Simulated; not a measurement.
Molecule: C₄H₅, charge -1, multiplicity 1. It need not be the lowest isomer of its formula. Whether it binds its extra electron was not tested at this geometry. 
Geometry from a B3LYP-D3(BJ)/def2-TZVP optimisation:
SMILES: CC1=[C-]C1
```xyz
9

C      1.5495     0.0354    -0.0367
C      0.0727     0.1177     0.0645
C     -0.9617     0.8044     0.4943
C     -1.1370    -0.6131    -0.3081
H      1.9483    -0.8701     0.4449
H      1.8923     0.0011    -1.0818
H      2.0225     0.9041     0.4417
H     -1.4732    -1.5016     0.2451
H     -1.5311    -0.6003    -1.3343
```
Charge -1, spin multiplicity 1.

Basis-set convergence of Hartree-Fock and CCSD correlation energies (hartree) with the program. Valence correlation only, unless marked. No spin-orbit coupling. Non-relativistic.

```tsv
basis	functions	E(HF)	E(corr, CCSD)
aug-cc-pVDZ	137	-154.24932	-0.61067
aug-cc-pVTZ	299	___	___
```

Question: What belongs in the gaps?

Answer: 
- aug-cc-pVTZ, E(HF): -154.28464
- aug-cc-pVTZ, E(corr, CCSD): -0.70694
